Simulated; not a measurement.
Results of a calculation; reference values are marked as such.
All-electron atom: Es11+ in [Hg] 5f(5/2: 6, 7/2: 0) 6p(1/2: 1, 3/2: 1). Code: a radial shooting solver on a logarithmic mesh with Libxc functionals. Model: Dirac Kohn-Sham, BLYP, spin-unpolarised, spherical densities, finite nucleus; Fermi nuclear charge, rms radius 5.85 fm (estimated from 0.836 A^(1/3) + 0.57 fm).

Unscreened Slater integrals over Kohn-Sham orbitals (eV). Large and small components are both included. Empty in this configuration: 5f7/2.

integral,value
"F0(6p3/2,6p3/2)",17.758
"F2(6p3/2,6p3/2)",9.8198
"F0(6p3/2,5f5/2)",20.376
"F2(6p3/2,5f5/2)",8.7485
"G2(6p3/2,5f5/2)",4.3257
"G4(6p3/2,5f5/2)",3.5118
"F0(6p3/2,6p1/2)",18.663
"G2(6p3/2,6p1/2)",9.5407
"F0(6p3/2,6s1/2)",19.110
"G1(6p3/2,6s1/2)",11.450
"F0(6p3/2,5f7/2)",20.300
"F2(6p3/2,5f7/2)",8.8262
"G2(6p3/2,5f7/2)",4.4975
"G4(6p3/2,5f7/2)",3.6269
"F0(5f5/2,5f5/2)",26.716
"F2(5f5/2,5f5/2)",13.782
"F4(5f5/2,5f5/2)",9.2094
"F0(5f5/2,6p1/2)",22.110
"G2(5f5/2,6p1/2)",6.3977
"F0(5f5/2,6s1/2)",23.062
"G3(5f5/2,6s1/2)",6.4190
"F0(5f5/2,5f7/2)",26.508
"F2(5f5/2,5f7/2)",13.680
"F4(5f5/2,5f7/2)",9.1405
"G2(5f5/2,5f7/2)",13.655
"G4(5f5/2,5f7/2)",9.1267
"G6(5f5/2,5f7/2)",6.7833
"F0(6p1/2,6p1/2)",19.827
"F0(6p1/2,6s1/2)",20.414
"G1(6p1/2,6s1/2)",14.229
"F0(6p1/2,5f7/2)",22.011
"G4(6p1/2,5f7/2)",5.0528
"F0(6s1/2,6s1/2)",21.080
"F0(6s1/2,5f7/2)",22.948
"G3(6s1/2,5f7/2)",6.5784
"F0(5f7/2,5f7/2)",26.307
"F2(5f7/2,5f7/2)",13.586
"F4(5f7/2,5f7/2)",9.0800
"F6(5f7/2,5f7/2)",6.7486

Timing: the calculation behind this needed 0.18 s on one thread (processor not recorded).
